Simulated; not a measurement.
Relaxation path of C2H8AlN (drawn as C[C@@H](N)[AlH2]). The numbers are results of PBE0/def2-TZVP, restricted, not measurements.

SMILES: C[C@@H](N)[AlH2]
```xyz
12

C     -0.9375    -0.9527     0.4234
Al     1.8232    -0.1042     0.0492
N     -0.5849     1.4339    -0.0202
C     -0.1365     0.0855    -0.3617
H     -0.5953    -1.9780     0.1665
H     -2.0151    -0.8741     0.1663
H     -0.8191    -0.7918     1.5166
H      2.3432     0.0878     1.5465
H      2.8529    -0.4509    -1.1206
H     -1.5908     1.5245    -0.2928
H     -0.0649     2.1135    -0.6220
H     -0.2753    -0.0934    -1.4512
```
Charge 0, spin multiplicity 1.

Energy above the end point at the optimiser's evaluations (trial steps that it rejected included):

(evaluation, kcal/mol): (1, 16.76); (2, 14.90); (3, 14.60); (5, 14.29); (6, 13.91); (7, 13.33); (8, 11.50); (9, 8.49); (11, 1.80); (12, 2.13); (13, 0.71); (14, 0.44); (16, 0.11); (17, 0.05); (18, 0.06); (19, 0.02); (20, 0.01); (22, 0.00); (23, 0.00); (24, 0.00)

Distances along the way (Å):

```json
[
 {"evaluation": "1", "Al2–N3": "2.86"},
 {"evaluation": "5", "Al2–N3": "2.79"},
 {"evaluation": "10", "Al2–N3": "2.21"},
 {"evaluation": "14", "Al2–N3": "2.01"},
 {"evaluation": "19", "Al2–N3": "2.00"},
 {"evaluation": "24", "Al2–N3": "2.00"}
]
```

Outcome: it rearranges (formed Al2–N3); minimum (C1). Another start of this set ends 30.6 kcal/mol lower at this level (C[CH2][AlH][NH2]; Cs).
